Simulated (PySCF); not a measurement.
CH2I, charge +1, singlet, at a GFN2-xTB geometry of the parent state (a state made from the parent by changing its charge) (all electrons, no relativity); BLYP/6-311G** in PySCF.

Input for PySCF:
```python
from pyscf import gto, scf, dft

mol = gto.Mole()
mol.atom = '''
    C    -1.76238477   -0.01833772    0.07881161
    I     0.28516808    0.00308136   -0.00770438
    H    -2.28046389    0.90745591   -0.05339585
    H    -2.25913562   -0.96074191   -0.01114158
'''
mol.basis = '6-311g**'
mol.charge = 1
mol.verbose = 4
mol.build()

mf = dft.RKS(mol)
mf.xc = 'blyp'
mf.kernel()
```

Task: Write the output that PySCF gives for this input, abridged.

Result: 
```
PySCF version 2.14.0

[INPUT] verbose = 4
[INPUT] num. atoms = 4
[INPUT] num. electrons = 60
[INPUT] charge = 1
[INPUT] spin (= nelec alpha-beta = 2S) = 0
[INPUT] symmetry False subgroup None
[INPUT] Mole.unit = angstrom
[INPUT] Symbol           X                Y                Z      unit          X                Y                Z       unit  Magmom
[INPUT]  1 C     -1.762384770000  -0.018337720000   0.078811610000 AA   -3.330424541405  -0.034653268549   0.148932358336 Bohr   0.0
[INPUT]  2 I      0.285168080000   0.003081360000  -0.007704380000 AA    0.538889570668   0.005822926491  -0.014559168160 Bohr   0.0
[INPUT]  3 H     -2.280463890000   0.907455910000  -0.053395850000 AA   -4.309452189060   1.714843140018  -0.100903532688 Bohr   0.0
[INPUT]  4 H     -2.259135620000  -0.960741910000  -0.011141580000 AA   -4.269147600049  -1.815539086292  -0.021054534795 Bohr   0.0

nuclear repulsion = 108.946913309487
number of shells = 40
number of NR pGTOs = 133
number of NR cGTOs = 92
basis = 6-311g**
ecp = {}

******** <class 'pyscf.dft.rks.RKS'> ********
method = RKS
initial guess = minao
damping factor = 0
level_shift factor = 0
DIIS = <class 'pyscf.scf.diis.CDIIS'>
diis_start_cycle = 1
diis_space = 8
diis_damp = 0
SCF conv_tol = 1e-09
SCF conv_tol_grad = None
SCF max_cycles = 50
direct_scf = True
direct_scf_tol = 1e-13
XC library pyscf.dft.libxc version 7.1.2
    S. Lehtola, C. Steigemann, M. J. T. Oliveira, and M. A. L. Marques,  SoftwareX 7, 1–5 (2018)
XC functionals = blyp
    A. D. Becke,  Phys. Rev. A 38, 3098 (1988)
    C. Lee, W. Yang, and R. G. Parr,  Phys. Rev. B 37, 785 (1988)
    B. Miehlich, A. Savin, H. Stoll, and H. Preuss,  Chem. Phys. Lett. 157, 200 (1989)
radial grids:
    Treutler-Ahlrichs [JCP 102, 346 (1995); DOI:10.1063/1.469408] (M4) radial grids

becke partition: Becke, JCP 88, 2547 (1988); DOI:10.1063/1.454033
pruning grids: <function nwchem_prune>
grids dens level: 3
symmetrized grids: False
atomic radii adjust function: <function treutler_atomic_radii_adjust>
small_rho_cutoff = 0
Set gradient conv threshold to 3.16228e-05
Initial guess from minao.
tot grids = 55696
init E= -6921.26318617104
  HOMO = -0.23780407787466  LUMO = -0.17993515570611  gap/eV = 1.57469
cycle= 1 E= -6958.16165314258  delta_E= -36.9  |g|= 7.28  |ddm|= 3.17
  HOMO = -0.569995986622252  LUMO = -0.4197303886595  gap/eV = 4.08894
cycle= 2 E= -6957.99653999472  delta_E= 0.165  |g|= 3.02  |ddm|= 2.18
  HOMO = -0.384316016384652  LUMO = -0.375581391581539  gap/eV = 0.23768
cycle= 3 E= -6957.05366501805  delta_E= 0.943  |g|= 2.36  |ddm|= 3.02
  HOMO = -0.488006243625844  LUMO = -0.288261533644365  gap/eV = 5.43533
cycle= 4 E= -6957.96791640662  delta_E= -0.914  |g|=  1.1  |ddm|=  2.7
  HOMO = -0.476625329548044  LUMO = -0.428173496797883  gap/eV = 1.31844
cycle= 5 E= -6958.43270828833  delta_E= -0.465  |g|= 0.281  |ddm|= 1.34
  HOMO = -0.477170910344973  LUMO = -0.425526360673287  gap/eV = 1.40532
cycle= 6 E= -6958.45806474407  delta_E= -0.0254  |g|= 0.0701  |ddm|= 0.304
  HOMO = -0.478774815599001  LUMO = -0.425076036016774  gap/eV = 1.46122
cycle= 7 E= -6958.45866249438  delta_E= -0.000598  |g|= 0.0428  |ddm|= 0.0906
  HOMO = -0.479102448823871  LUMO = -0.42343381864204  gap/eV = 1.51482
cycle= 8 E= -6958.45927604261  delta_E= -0.000614  |g|= 0.00158  |ddm|= 0.0413
  HOMO = -0.47908834540702  LUMO = -0.423438152572024  gap/eV = 1.51432
cycle= 9 E= -6958.45927632862  delta_E= -2.86e-07  |g|= 0.00093  |ddm|= 0.00229
  HOMO = -0.479118786512886  LUMO = -0.423429734470196  gap/eV = 1.51538
cycle= 10 E= -6958.45927663892  delta_E= -3.1e-07  |g|= 0.000142  |ddm|= 0.00122
  HOMO = -0.479109998745623  LUMO = -0.423425317109575  gap/eV = 1.51526
cycle= 11 E= -6958.45927664481  delta_E= -5.9e-09  |g|= 3.75e-05  |ddm|= 0.000165
  HOMO = -0.479108572842116  LUMO = -0.423427282612056  gap/eV = 1.51517
cycle= 12 E= -6958.45927664525  delta_E= -4.33e-10  |g|= 1.26e-05  |ddm|= 4.88e-05
  HOMO = -0.479111604076621  LUMO = -0.423425638589673  gap/eV = 1.51529
Extra cycle  E= -6958.4592766439  delta_E= 1.34e-09  |g|= 6.39e-05  |ddm|= 7.42e-05
converged SCF energy = -6958.4592766439
```
